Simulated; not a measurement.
Computed with an electronic-structure code on PBE0-D4/def2-TZVP structures; ΔE is electronic, products minus reactants. CBS: MP2 limit from def2 TZ/QZ plus the TZ coupled-cluster correction, frozen cores. This one scheme is used for every species. DFT in def2-TZVPP. For Ge outer-core shells are correlated without core-valence functions, which leaves a few kJ/mol of doubt a bond. Scalar relativity is left out up to krypton. Each species was taken in one conformer, which may not be the lowest.

Reaction (substitution at a C–Si bond): `F[SiH2][CH2][GeH3]` + H–F → `F[CH2][GeH3]` + `F[SiH3]`

`F[SiH2][CH2][GeH3]`:

Cartesian coordinates in Å:
```
F -2.321 0.789 -1.648
Si -0.842 0.261 -1.325
C -0.560 0.226 0.502
Ge 1.225 -0.414 1.014
H -0.724 -1.100 -1.905
H 0.111 1.183 -1.992
H -1.298 -0.425 0.979
H -0.687 1.231 0.917
H 1.350 -0.411 2.546
H 2.305 0.504 0.419
H 1.441 -1.844 0.493
```

H–F:

Cartesian coordinates in Å:
```
F 0.170 -0.283 0.321
H -0.170 0.283 -0.321
```

`F[CH2][GeH3]`:

```xyz
8

F     0.751   -1.330    1.237
C    -0.059   -1.006    0.160
Ge    0.017    0.935   -0.196
H    -1.082   -1.316    0.393
H     0.284   -1.572   -0.711
H     1.460    1.343   -0.523
H    -0.894    1.241   -1.397
H    -0.477    1.705    1.037
```

`F[SiH3]`:

Cartesian coordinates in Å:
```
F -0.243 -0.549 1.439
Si 0.006 0.014 -0.037
H 0.526 1.397 0.073
H -1.284 0.000 -0.765
H 0.994 -0.862 -0.710
```

(1) Is it downhill or uphill in electronic energy at CCSD(T)/CBS, and by how much? (Estimate.)

(2) What do these levels give: PBE0-D4, r2SCANh-D4, ωB97M-V, HF/def2-SVP, CCSD(T)/def2-SVP, SCS-MP2/def2-TZVPP? (Best estimate.)

Largest T1 diagnostic among the species: 0.011.

Answers

(1) The program gave: Uphill: ΔE = +132.9 kJ/mol.

(2) The program gave: PBE0-D4 124.6, r2SCANh-D4 122.2, ωB97M-V 120.4, HF/def2-SVP 90.0, CCSD(T)/def2-SVP 106.1, SCS-MP2/def2-TZVPP 125.7 kJ/mol.

In def2-TZVPP, CCSD(T) changes the Hartree–Fock value by +27.5 kJ/mol (the triples alone add +2.7 kJ/mol) and MP2 changes it by +40.7 kJ/mol. From BLYP to BHLYP (50 % exact exchange), in def2-TZVPP and without D4, ΔE moves by +13.4 kJ/mol.

Wall times of runs on species here (2 to 11 atoms): PBE0-D4/def2-TZVPP single point (4 runs), 0.15 to 2.7 s each; CCSD(T)/def2-SVP single point (4 runs), 0.15 to 5.5 s each; B97M-V/def2-TZVPP single point (4 runs), 0.45 to 9 s each; wB97M-V/def2-TZVPP single point (4 runs), 0.55 to 10 s each; CCSD(T)/def2-TZVPP single point (4 runs), 0.25 s to 1.8 min each; PBE0-D4/def2-TZVP vibrational analysis (4 runs), 1.2 s to 2.2 min each. They ran on 2 to 4 threads of Arm Neoverse V1 (where recorded). Some hosts were shared, and the program was a development build.
